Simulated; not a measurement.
Pa3.5+, configuration [Rn] 7s1.5 (fractional occupations, a model configuration).

All-electron calculation, scalar-relativistic Kohn-Sham, r2SCAN, spin-unpolarised, spherical densities, finite nucleus; meta-GGA in the generalised Kohn-Sham scheme; Fermi nuclear charge, rms radius 5.6995 fm. Program: a radial shooting solver on a logarithmic mesh with Libxc functionals.

Energy parts (Ry):
| part | energy |
|---|---|
| total | -54383.0707 |
| kinetic | 63601.0181 |
| electron-nucleus | -137082.2694 |
| Hartree | 20021.0500 |
| exchange-correlation | -922.8695 |

Orbitals (lengths in bohr, moments of r in powers of bohr; r(90%) holds 90 % of the orbital's charge):
orbital  occ.  eigenvalue (Ry)      <r^2>  r(90%)
1s          2        -8309.640  0.0002702  0.0257
2s          2        -1552.410   0.004040  0.0910
2p          6        -1295.561   0.003592  0.0885
3s          2        -393.8605    0.02584   0.221
3p          6        -322.0846    0.02761   0.231
3d         10        -258.4372    0.02300   0.217
4s          2        -102.5438     0.1197   0.466
4p          6        -78.99556     0.1392   0.506
4d         10        -54.75575     0.1525   0.538
4f         14        -28.97820     0.1538   0.562
5s          2        -25.02381     0.5208   0.963
5p          6        -17.78840     0.6584    1.09
5d         10         -9.95396     0.9159    1.31
6s          2         -6.12200      2.393    2.07
6p          6         -4.21703      3.370    2.47
7s        1.5         -2.06911      10.69    4.33

The highest occupied level is 7s at -28.152 eV. The density falls to 0.001 e/bohr^3 at r = 4.36 bohr. The electron density at the nucleus is 6.296e+06 e/bohr^3 (large components only).

The calculation behind this took 0.1 s (wall time) on one thread (processor not recorded).
